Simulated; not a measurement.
Values are calculated unless marked as measured or tabulated.
Q: Valence configurations of neutral flerovium (all share [Rn]). Code: a radial shooting solver on a logarithmic mesh with Libxc functionals. Model: scalar-relativistic Kohn-Sham, SCAN, spin-polarised, spherical densities, finite nucleus; open shells are filled with parallel spins first (spin-orbit coupling, left out, can overturn this in heavy ions); meta-GGA in the generalised Kohn-Sham scheme; Fermi nuclear charge, rms radius 6.1 fm (estimated from 0.836 A^(1/3) + 0.57 fm). Order these by energy: 5f14 6d9.5 7s2 7p2.5; 5f14 6d8.5 7s0.5 7p5; 5f14 6d8 7s2 7p4; 5f14 6d10 7s1.5 7p2.5; 5f14 6d8.5 7s1.5 7p4; 5f14 6d9 7s2 7p3; 5f13 6d10 7s2 7p3; 5f13.5 6d10 7s2 7p2.5; 5f14 6d10 7s2 7p2; 5f14 6d10 7s1 7p3.

A: From the lowest, in eV above it: 5f14 6d10 7s2 7p2 0.000; 5f14 6d10 7s1.5 7p2.5 5.652; 5f14 6d9.5 7s2 7p2.5 6.985; 5f14 6d10 7s1 7p3 11.000; 5f14 6d9 7s2 7p3 14.198; 5f14 6d8.5 7s1.5 7p4 30.385; 5f14 6d8 7s2 7p4 32.092; 5f14 6d8.5 7s0.5 7p5 45.955; 5f13.5 6d10 7s2 7p2.5 48.810; 5f13 6d10 7s2 7p3 99.931. A standard periodic table (an extrapolation for this element) lists [Rn] 5f14 6d10 7s2 7p2 as the ground configuration; this level of theory agrees among the configurations tried. The energies are those of spherical high-spin densities, not of single terms.

Timing: 10 timed runs behind this took 0.33 to 0.96 s of wall time each (median 0.55 s), on one thread (processor not recorded).
